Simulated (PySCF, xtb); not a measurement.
Constitutional and geometric isomers with formula C2H8Si2. Isolated molecules, 0 K electronic values unless said otherwise. One relaxed conformer stands for each flexible species; it need not be the lowest. Strings in code marks are SMILES.

Quantity: electronic energy of isomers of C2H8Si2 relative to `C1C[SiH2][SiH2]1`, in kcal/mol.

Level 1: B3LYP-D3(BJ)/def2-TZVP (PySCF)
Level 2: GFN2-xTB (xtb)

```csv
species,level 1,level 2
`[SiH3][C@@H]1C[SiH2]1`,12.2,9.46
`C/[SiH]=C\[SiH3]`,6.57,14.1
`C=[Si](C)[SiH3]`,10.0,20.9
`C/[SiH]=[SiH]\C`,10.1,23.5
`[SiH3]/C=C\[SiH3]`,7.54,0.01
```
